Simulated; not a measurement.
Consider the formal exchange of groups at a Ge–C bond: `[CH3][GeH]([F])[F]` + `C=C(I)NC` → `C[NH][GeH]([F])[F]` + `C=C(C)I`.

Program: an electronic-structure code. Geometries: PBE0-D4/def2-TZVP. ΔE: electronic, gas phase. CCSD(T)/CBS is the MP2 limit (def2-TZVPP, def2-QZVPP) plus CCSD(T) − MP2 in def2-TZVPP, frozen cores. DFT in def2-TZVPP. B3LYP here is the variant with VWN-RPA as its local correlation; programs differ in this. def2 core potentials past Kr. For Ge, I outer-core shells are correlated without core-valence functions, which leaves a few kJ/mol of doubt a bond. Scalar relativity is left out up to krypton. One conformer a species, not always the lowest.

`[CH3][GeH]([F])[F]`:

Z-matrix (Å, degrees):
```
C
Ge 1 1.922
H 1 1.090 2 110.1
H 1 1.090 2 110.1 3 120.5
H 1 1.090 2 108.9 3 -119.7
F 2 1.731 1 108.5 3 175.9
F 2 1.731 1 108.5 3 63.3
H 2 1.531 1 120.4 3 -60.4
```

`C=C(I)NC`:

```xyz
11

C     0.688   -0.641   -1.299
C     0.832   -0.547    0.024
I     2.504   -1.408    0.955
N    -0.035    0.018    0.918
C    -1.169    0.756    0.425
H    -0.159   -0.181   -1.794
H     1.398   -1.182   -1.903
H     0.380    0.354    1.770
H    -1.724    1.156    1.273
H    -1.832    0.090   -0.133
H    -0.882    1.585   -0.236
```

`C[NH][GeH]([F])[F]`:

Z-matrix (Å, degrees):
```
C
N 1 1.454
H 1 1.091 2 109.4
H 1 1.096 2 113.5 3 -120.7
H 1 1.093 2 110.0 3 117.5
Ge 2 1.791 1 122.0 3 37.9
H 2 1.008 1 113.9 3 -175.6
F 6 1.733 2 113.2 1 58.4
F 6 1.724 2 106.6 1 -52.7
H 6 1.523 2 114.8 1 -176.4
```

`C=C(C)I`:

Z-matrix (Å, degrees):
```
C
C 1 1.487
H 1 1.093 2 111.0
H 1 1.093 2 111.0 3 119.0
H 1 1.093 2 110.0 3 -120.5
I 2 2.103 1 114.4 3 -59.4
C 2 1.322 1 126.1 3 120.6
H 7 1.081 2 123.0 1 180.0
H 7 1.086 2 119.3 1 -0.0
```

CCSD(T)/CBS gives -0.24 eV.

Question: Another level gave -0.15 eV. Which?
A. CCSD(T)/def2-TZVPP
B. HF/def2-TZVPP
C. B2PLYP/def2-TZVPP
D. B3LYP-D4/def2-TZVPP

Answer: D. B3LYP-D4 -0.15, B2PLYP -0.19, HF/def2-TZVPP -0.36, CCSD(T)/def2-TZVPP -0.25 eV.

Largest T1 diagnostic among the species: 0.012.

From PBE to PBE0 (25 % exact exchange), in def2-TZVPP and without D4, ΔE moves by −0.05 eV. In def2-TZVPP, CCSD(T) changes the Hartree–Fock value by +0.11 eV (the triples alone add +0.02 eV) and MP2 changes it by +0.14 eV.

CCSD(T)/CBS has its own doubt, a few kJ/mol and more with outer-core shells, so smaller differences from it don't rank the levels.

Wall-clock times of runs on species here (8 to 11 atoms): PBE0-D4/def2-TZVPP single point (4 runs), 2.2 to 4 s each; B3LYP-D4/def2-TZVPP single point (4 runs), 2.7 to 5 s each; PBE0-D4/def2-TZVP relaxation (4 runs), 18 to 41 s each; MP2/def2-QZVPP single point (4 runs), 14 to 37 s each; PBE0-D4/def2-TZVP vibrational analysis (2 runs), 87 to 97 s each; CCSD(T)/def2-TZVPP single point (4 runs), 1.7 to 3.9 min each. They ran on 2 to 4 threads of various Arm Neoverse and Intel Xeon processors (where recorded). Some hosts were shared, so the times are rough. The program was a development build.
